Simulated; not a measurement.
Reactions of BrGeH₃ (`[GeH3][Br]`).

Program: an electronic-structure code. Geometries: PBE0-D4/def2-TZVP. ΔE: electronic, gas phase. CBS: MP2 limit from def2 TZ/QZ plus the TZ coupled-cluster correction, frozen cores. This one scheme is used for every species, atoms too. Functionals use def2-TZVPP. Open shells (•) are unrestricted, without spin–orbit coupling. Spin–orbit coupling would lower the free atoms: a little for Cl. For Br, Ge outer-core shells are correlated without core-valence functions, so the limit isn't a true one: a few kJ/mol of doubt a bond, and 10 to 20 or more in all where bonds break to atoms. Scalar relativity is left out up to krypton. One conformer a species, not always the lowest.

| reaction | CCSD(T)/CBS(def2) (kJ/mol) |
| --- | --- |
| `[GeH3][Br]` + Cl• → `[GeH2][Br]`• + HCl | -74 |
| `[GeH3][Br]` + `F[C](F)F`• → `[GeH2][Br]`• + `FC(F)F` | -103 |
| `[GeH3][Br]` → HBr + `[GeH2]` | ? |
| `[GeH3][Br]` + `CNBF` → `C[N]([GeH3])BF` + HBr | 75 |
| `[GeH3][Br]` + `N[SiH3]` → `[SiH3][NH][GeH3]` + HBr | 68 |

(1) Fill in the missing values. (An estimate is asked.)

Largest T1 diagnostic: 0.014, for `F[C](F)F`•.

Results:

(1) The calculation gave: `[GeH3][Br]` → HBr + `[GeH2]`: +247.4 kJ/mol.

Wall times of runs on species here (2 to 12 atoms): PBE0-D4/def2-TZVPP single point (11 runs), 0.2 to 4 s each; PBE0-D4/def2-TZVP vibrational analysis (11 runs), 1.5 s to 2.8 min each. They ran on 2 to 4 threads of various AMD EPYC, Arm Neoverse and Intel Xeon processors (where recorded). Some hosts were shared, so the times are rough. The program was a development build.
